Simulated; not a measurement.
Results of a calculation; reference values are marked as such.
At I, 85 electrons, occupied as [Hg] 6p5 (the NIST ground configuration).

Code: a radial shooting solver on a logarithmic mesh with Libxc functionals. Model: Dirac Kohn-Sham, PBE, spin-unpolarised, spherical densities, finite nucleus; open shells fill j = l - 1/2 first; Fermi nuclear charge, rms radius 5.5391 fm.

Energy parts (eV):
part                       energy
total                  -623673.21
kinetic                 735272.40
electron-nucleus      -1585998.29
Hartree                 238361.53
exchange-correlation    -11308.84

Orbitals (lengths in bohr, moments of r in powers of bohr; <r^-3> diverges for s and p1/2):
orbital  occ.  eigenvalue (eV)      <r>  <r^-3>  small-component weight
1s1/2       2        -95670.81  0.01529       -                1.06e-01
2s1/2       2        -17328.71  0.06359       -                2.46e-02
2p1/2       2        -16673.39  0.05196       -                2.48e-02
2p3/2       4        -14073.70  0.06126   26570                2.15e-02
3s1/2       2        -4227.053   0.1653       -                8.34e-03
3p1/2       2        -3928.144   0.1559       -                8.30e-03
3p3/2       4        -3342.110   0.1728    6370                7.36e-03
3d3/2       4        -2852.215   0.1498    1123                7.25e-03
3d5/2       6        -2728.966   0.1548   901.5                7.00e-03
4s1/2       2        -995.0676   0.3632       -                2.92e-03
4p1/2       2        -863.5128   0.3633       -                2.82e-03
4p3/2       4        -717.1712   0.3983    1601                2.46e-03
4d3/2       4        -503.1407   0.4000   258.9                2.26e-03
4d5/2       6        -475.8470   0.4110   202.8                2.17e-03
4f5/2       6        -196.9739   0.4149   46.52                1.81e-03
4f7/2       8        -190.4802   0.4208   43.93                1.78e-03
5s1/2       2        -185.2621   0.7897       -                8.35e-04
5p1/2       2        -138.2225   0.8349       -                7.46e-04
5p3/2       4        -108.4312   0.9206   322.3                6.29e-04
5d3/2       4         -41.4481    1.103   37.96                4.41e-04
5d5/2       6         -37.5383    1.140   29.08                4.15e-04
6s1/2       2         -19.0321    1.962       -                1.49e-04
6p1/2       2          -8.7084    2.382       -                9.86e-05
6p3/2       3          -5.7730    2.769   29.36                7.17e-05

The highest occupied level is 6p3/2 at -5.773 eV. The density falls to 0.001 e/bohr^3 at r = 4.65 bohr. The electron density at the nucleus is 3.503e+06 e/bohr^3. For comparison, the ionisation energy in NIST's Atomic Spectra Database is 9.318 eV (measured). In exact Kohn-Sham theory the highest level is minus the ionisation energy, but local and semilocal functionals leave it too shallow, through self-interaction and a potential that decays too fast; potentials with the right tail come closer.

Beside tabulated values, note that spin-unpolarised runs miss the spin-polarisation part of the exchange energy of open shells.

Timing: the calculation behind this took 0.2 s on one thread (processor not recorded).
